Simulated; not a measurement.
Input (RI-MP2/def2-TZVPPD):
A basis named .json is the Basis Set Exchange file of that set.

Input:
```yaml
crystal:
  periodic: [false, false, false]
  atoms:
    - {symbol: Ta, position_ang: [0.11608780, -0.09413614, 0.11378405]}
    - {symbol: O, position_ang: [0.50721003, 0.63472421, -1.40720343]}
    - {symbol: O, position_ang: [-1.56651118, 0.22426804, 0.36892397]}
basis:
  gaussian:
    orbitals: def2-TZVPPD.json
    fitting: {mean_field: def2-universal-jkfit, correlation: def2-TZVPPD-RIFIT.json}
total_charge: -1
magnetization: {spin_polarized: false}
correlation: {method: mp2, electrons: outside_noble_gas}
```

End of the output:

```
integrals: 0.07 GiB planned
381 factors; integrals over basis functions are off by at most 8.8e-1 eV
377 factors; integrals over basis functions are off by at most 4.9e0 eV
mean field: 0.25 GiB planned
mean field evaluation 1: about -5607.0191 eV, gradient 4.8e1 eV
mean field evaluation 2: about -5603.4473 eV, gradient 7.1e1 eV
mean field evaluation 4: about -5612.4396 eV, gradient 1.4e0 eV
mean field evaluation 8: about -5612.4516 eV, gradient 2.2e-6 eV
mean field evaluation 16: about -5608.4157 eV, gradient 5.6e0 eV
mean field evaluation 32: about -5608.4157 eV, gradient 5.6e0 eV
mean field -5612.45164629 eV, -206.2537937450 hartree, gradient 1.6e-6 eV, S^2 0.000000; 5 other end points of the search recorded, 0 dependent functions left out; unrestricted orbitals would lower it
6 core orbitals not correlated
reference -5612.45164629 eV, -206.2537937450 hartree; 9, 9 occupied and 124, 124 virtual orbitals, 377 factors
second order -18.67484159 eV of doubles, -0.00000000 eV of singles
Total energy: -5631.12648788 eV, -206.9400815150 hartree
```
